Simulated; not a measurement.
Two isomers of C2H5AlO: A = `[CH3][AlH][CH]=O`, B = `C=C[O][AlH2]`.

Computed with an electronic-structure code on PBE0-D4/def2-TZVP structures; ΔE is electronic, products minus reactants. CCSD(T)/CBS is the MP2 limit (def2-TZVPP, def2-QZVPP) plus CCSD(T) − MP2 in def2-TZVPP, frozen cores. DFT in def2-TZVPP. B3LYP here is the variant with VWN-RPA as its local correlation; programs differ in this. One conformer a species, not always the lowest.

A:

```xyz
9

C     0.862   -1.237   -0.124
Al   -0.188    0.134    0.763
C    -1.015    1.564   -0.422
O    -0.879    1.457   -1.622
H     1.910   -1.193    0.192
H     0.830   -1.122   -1.209
H     0.505   -2.240    0.129
H    -0.430    0.191    2.335
H    -1.594    2.446   -0.042
```

B:

Z-matrix (Å, degrees):
```
C
C 1 1.326
H 1 1.081 2 119.7
H 1 1.083 2 121.3 3 -180.0
O 2 1.345 1 123.4 3 180.0
H 2 1.091 1 120.9 3 -0.0
Al 5 1.700 2 134.4 1 179.7
H 7 1.574 5 115.6 2 180.0
H 7 1.581 5 118.1 2 -0.0
```

(1) Which is lower in electronic energy at CCSD(T)/CBS, and by how much? (Estimate.)

(2) Give E(B) − E(A) in kJ/mol with MP2/def2-TZVPP, HF/def2-TZVPP, CCSD(T)/def2-TZVPP, B3LYP, PBE-D4, r2SCAN-D4, CCSD/def2-TZVPP. (An estimate is asked.)

(3) Does the order hold for the free energy at 298.15 K (harmonic terms from PBE0-D4)? (Estimate.)

Largest T1 diagnostic: 0.014.

## Answers

(1) The calculation gave: B, by 108.8 kJ/mol.

(2) The program gave: MP2/def2-TZVPP -110.9, HF/def2-TZVPP -120.4, CCSD(T)/def2-TZVPP -107.6, B3LYP -109.6, PBE-D4 -98.0, r2SCAN-D4 -110.1, CCSD/def2-TZVPP -109.5. None reverses the order clearly.

(3) The program gave: Yes: G(B) − G(A) = -99.1 kJ/mol, for one conformer each. Modes under 60 cm⁻¹, often nearly free rotors, make the harmonic entropy too high.

Leaving LDA and LC-ωPBE aside and taking each functional with its dispersion term where it has one, the values, not all of them listed here, spread over 23.6 kJ/mol, from BHLYP-D4 to revPBE-D4. LDA lies −22.8 kJ/mol from PBE without D4. From r2SCAN to r2SCAN0 (25 % exact exchange), in def2-TZVPP and without D4, E(B) − E(A) moves by −3.8 kJ/mol.

Wall-clock times of runs on species here (9 atoms): revPBE-D4/def2-TZVPP single point (2 runs), 2.2 to 2.3 s each; LC-wPBE/def2-TZVPP single point (2 runs), 2.8 to 3 s each; BHLYP-D4/def2-TZVPP single point (2 runs), 3 to 3.3 s each; r2SCAN-D4/def2-TZVPP single point (2 runs), 4.9 to 5.5 s each; PBE0-D4/def2-TZVP relaxation (2 runs), 34 to 37 s each; PBE0-D4/def2-TZVP vibrational analysis (2 runs), 2.1 to 2.2 min each. They ran on 2 threads of Arm Neoverse V1. The hosts were shared with other jobs. The program was a development build.
